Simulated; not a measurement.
One composition, many first guesses: BeH2. Multiplicity 1 throughout.

The numbers are results of B3LYP (VWN5)-D3(BJ)/def2-TZVP, restricted as run, not measurements.

```json
[
 {"": "A", "start": "linear", "first stationary point": "minimum", "final structure": "same bonds, linear", "point group": "D∞h", "ΔE (kcal/mol)": "0.0"},
 {"": "B", "start": "bent 120", "first stationary point": "minimum", "final structure": "same bonds, linear", "point group": "D∞h", "ΔE (kcal/mol)": "0.0"},
 {"": "C", "start": "bent 90", "first stationary point": "minimum", "final structure": "same bonds, linear", "point group": "D∞h", "ΔE (kcal/mol)": "0.0"},
 {"": "D", "start": "bent 150", "first stationary point": "minimum", "final structure": "same bonds, linear", "point group": "D∞h", "ΔE (kcal/mol)": "0.0"}
]
```

ΔE is the electronic energy of the final structure above the lowest one found. Bonds are judged by distance (1.2 times the sum of covalent radii, 1.32 for bridging hydrogen, 1.5 where pieces are held stiffly; atoms across a flat four-ring of two O, N, S or halogen bridges, and doubly bridged s-block atoms, are not joined). A few starts can't show that the lowest structure is among them.
